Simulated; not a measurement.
Gas-phase reaction R1 + R2 + R3 → P1, each structure at its B3LYP-D3(BJ)/def2-SVP stationary point, reached from a drawn start (curvature not checked).
R1: H6O7Si2 (SMILES O[Si](O)(O)O[Si](O)(O)O), charge 0, multiplicity 1.
P1, FH9O8Si2 (SMILES F.O.O[Si](O)(O)O[Si](O)(O)O) (charge 0, multiplicity 1):
```xyz
20

O      2.810    -0.871    -0.031
Si     1.196    -1.036     0.204
O      0.694    -2.518    -0.276
O      0.901    -0.668     1.798
O      0.330     0.131    -0.627
Si    -1.319     0.205    -0.978
O     -1.517     0.895    -2.454
O     -1.730    -1.424    -1.012
O     -2.149     1.023     0.134
H      3.190    -1.318    -0.796
H     -0.239    -2.507    -0.566
H      1.470    -1.095     2.451
H     -1.208     0.397    -3.219
H     -2.644    -1.620    -0.771
H     -1.626     1.366     0.923
F      1.241     2.451    -0.013
H      0.987     1.619    -0.401
O     -0.498     1.777     2.003
H     -0.036     0.936     2.185
H      0.145     2.257     1.445
```
R2, HF (SMILES F) (charge 0, multiplicity 1):
```xyz
2

F      0.00000     0.00000    -0.46238
H      0.00000     0.00000     0.46238
```
R3: H2O (SMILES O), charge 0, multiplicity 1.

P less R. No zero-point or thermal terms. One arrangement of each flexible species, with no search for the lowest. No counterpoise correction.

Frozen-core correlation throughout.

Run with an electronic-structure code (Gaussian orbitals). No computed number here is a measurement.

Problem. What reaction energy does CCSD(T)/cc-pV(D+d)Z give?

Solution. -1.34 eV

Problem. Estimate the reaction energy that MP2/cc-pV(D+d)Z returns for this input.

Solution. -1.39 eV

Problem. What reaction energy does r2SCAN/def2-TZVPP give?

Solution. -0.99 eV

The program is a code for electronic structure.
